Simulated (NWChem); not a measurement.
System: Ga2F6; SMILES of its parts [F][Ga]([F])[F].[F][Ga]([F])[F]

Excerpt of the output:

```
             Northwest Computational Chemistry Package (NWChem) 7.3.0
             --------------------------------------------------------

 D2  symmetry detected

                             Geometry "geometry" -> ""
                             -------------------------

 Output coordinates in angstroms (scale by  1.889725989 to convert to a.u.)

  No.       Tag          Charge          X              Y              Z
 ---- ---------------- ---------- -------------- -------------- --------------
    1 Ga                  31.0000     0.00000000     1.49340560     0.00000000
    2 Ga                  31.0000     0.00000000    -1.49340560     0.00000000
    3 F                    9.0000     0.00000000     0.00000000     1.22375712
    4 F                    9.0000     1.53790946     2.25086275     0.01776235
    5 F                    9.0000    -1.53790946     2.25086275    -0.01776235
    6 F                    9.0000     0.00000000     0.00000000    -1.22375712
    7 F                    9.0000     1.53790946    -2.25086275    -0.01776235
    8 F                    9.0000    -1.53790946    -2.25086275     0.01776235

 Effective nuclear repulsion energy (a.u.)    1161.3973266759

      Symmetry information
      --------------------

 Group name             D2
 Group number             11
 Group order               4
 No. of unique centers     3

                                Z-matrix (autoz)
                                --------

 Units are Angstrom for bonds and degrees for angles

[...]

      ----------------------
      Optimization converged
      ----------------------

  Step       Energy      Delta E   Gmax     Grms     Xrms     Xmax
  ---- ---------------- -------- -------- -------- -------- --------
@    6   -4446.96043490 -6.1D-08  0.00002  0.00001  0.00075  0.00171
                                     ok       ok       ok       ok

                                Z-matrix (autoz)
                                --------

 Units are Angstrom for bonds and degrees for angles

[...]

 Rotational Constants
 --------------------
 A=   0.069143 cm-1  (  0.099479 K)
 B=   0.022578 cm-1  (  0.032484 K)
 C=   0.019324 cm-1  (  0.027802 K)

 Temperature                      =   298.15K
 frequency scaling parameter      =   1.0000

 Zero-Point correction to Energy  =    8.847 kcal/mol  (  0.014099 au)
 Thermal correction to Energy     =   15.625 kcal/mol  (  0.024900 au)
 Thermal correction to Enthalpy   =   16.218 kcal/mol  (  0.025844 au)

 Total Entropy                    =  103.280 cal/mol-K
   - Translational                =   42.452 cal/mol-K (mol. weight = 251.8418)
   - Rotational                   =   27.592 cal/mol-K (symmetry #  =        4)
   - Vibrational                  =   33.236 cal/mol-K

 Cv (constant volume heat capacity) =   33.436 cal/mol-K
   - Translational                  =    2.979 cal/mol-K
   - Rotational                     =    2.979 cal/mol-K
   - Vibrational                    =   27.477 cal/mol-K

[normal modes left out]

 ----------------------------------------------------------------------------
 Normal Eigenvalue ||           Projected Infra Red Intensities
  Mode   [cm**-1]  || [atomic units] [(debye/angs)**2] [(KM/mol)] [arbitrary]
 ------ ---------- || -------------- ----------------- ---------- -----------
    1       -0.000 ||    0.000000           0.000         0.000       0.000
    2       -0.000 ||    0.000000           0.000         0.000       0.000
    3       -0.000 ||    0.000000           0.000         0.000       0.000
    4       -0.000 ||    0.000000           0.000         0.000       0.000
    5        0.000 ||    0.000000           0.000         0.000       0.000
    6        0.000 ||    0.000000           0.000         0.000       0.000
    7       42.731 ||    0.001112           0.026         1.084       0.408
    8       75.361 ||    0.000000           0.000         0.000       0.000
    9      115.920 ||    0.000000           0.000         0.000       0.000
   10      132.162 ||    0.000000           0.000         0.000       0.000
   11      155.202 ||    0.000001           0.000         0.001       0.000
   12      159.943 ||    0.000000           0.000         0.000       0.000
   13      161.862 ||    0.042548           0.982        41.478      15.597
   14      164.348 ||    0.071189           1.642        69.399      26.097
   15      239.615 ||    0.035598           0.821        34.703      13.050
   16      250.654 ||    0.000000           0.000         0.000       0.000
   17      388.112 ||    0.000000           0.000         0.000       0.000
   18      453.496 ||    0.094454           2.179        92.079      34.625
   19      478.962 ||    0.197651           4.560       192.680      72.456
   20      502.013 ||    0.000000           0.000         0.000       0.000
   21      669.742 ||    0.082029           1.892        79.966      30.070
   22      682.967 ||    0.000000           0.000         0.000       0.000
   23      757.153 ||    0.000000           0.000         0.000       0.000
   24      761.618 ||    0.130111           3.002       126.839      47.697
 ----------------------------------------------------------------------------
```

Level: PBE-D3(BJ)/def2-SVP. 

Problem. Reconstruct the input file.

Solution. This is not unique; one that fits is the input that was run:
```
start job
memory heap 200 mb stack 900 mb global 1100 mb
geometry units angstroms
  Ga     1.493395    -0.003569    -0.004409
  Ga    -1.493395     0.003569     0.004289
  F      0.002891     1.223750    -0.003038
  F      2.255376     0.016264     1.531300
  F      2.246318    -0.026834    -1.544409
  F     -0.002838    -1.223750     0.003038
  F     -2.246401    -0.008691     1.544497
  F     -2.255293     0.019260    -1.531387
end
basis spherical
  * library def2-svp
end
dft
  xc xpbe96 cpbe96
  disp vdw 4
  iterations 150
end
driver
  maxiter 120
end
task dft optimize
task dft freq
```
